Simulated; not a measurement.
Reactions of `F[CH](F)[GaH2]`.

Computed with an electronic-structure code on PBE0-D4/def2-TZVP structures; ΔE is electronic, products minus reactants. CBS: MP2 limit from def2 TZ/QZ plus the TZ coupled-cluster correction, frozen cores. This one scheme is used for every species. For Ga, Se outer-core shells are correlated without core-valence functions, which leaves a few kJ/mol of doubt a bond. Scalar relativity is left out up to krypton. One conformer a species, not always the lowest.

Task: Order these by ΔE at CCSD(T)/CBS, lowest first. (Best estimate.)
A. `F[CH](F)[GaH2]` + `PP` → `P[PH][GaH2]` + difluoromethane
B. `F[CH](F)[GaH2]` + `C[SeH]` → `C[Se][GaH2]` + difluoromethane
C. `F[CH](F)[GaH2]` + BH₃ → `[BH2][GaH2]` + difluoromethane
D. `F[CH](F)[GaH2]` + `FC1(F)OC1(F)F` → `[F][GaH2]` + `FC(F)C1(F)OC1(F)F`
E. `F[CH](F)[GaH2]` + CH₃OH → `C[O][GaH2]` + difluoromethane
F. `F[CH](F)[GaH2]` + `FC([SiH3])B[SiH3]` → `F[CH]([GaH2])B[SiH3]` + `FC(F)[SiH3]`
G. `F[CH](F)[GaH2]` + SiH₄ → `F[CH]([SiH3])[GaH2]` + H–F
H. `F[CH](F)[GaH2]` + `OC(F)CF` → `FCC(F)OC(F)F` + `[GaH3]`

Result: D (-168.8 kJ/mol), B (-160.2 kJ/mol), E (-110.8 kJ/mol), A (-97.7 kJ/mol), G (-61.0 kJ/mol), F (-50.0 kJ/mol), C (-34.4 kJ/mol), H (-6.2 kJ/mol).

Largest T1 diagnostic: 0.015, for `C[O][GaH2]`.

Wall times of runs on species here: PBE0-D4/def2-TZVP vibrational analysis (20 runs), 1.2 s to 4.1 min each. They ran on 2 to 4 threads of various AMD EPYC, Arm Neoverse and Intel Xeon processors (where recorded), plus one NVIDIA H100 GPU for one of the runs. Some shared hosts and GPUs; development build.
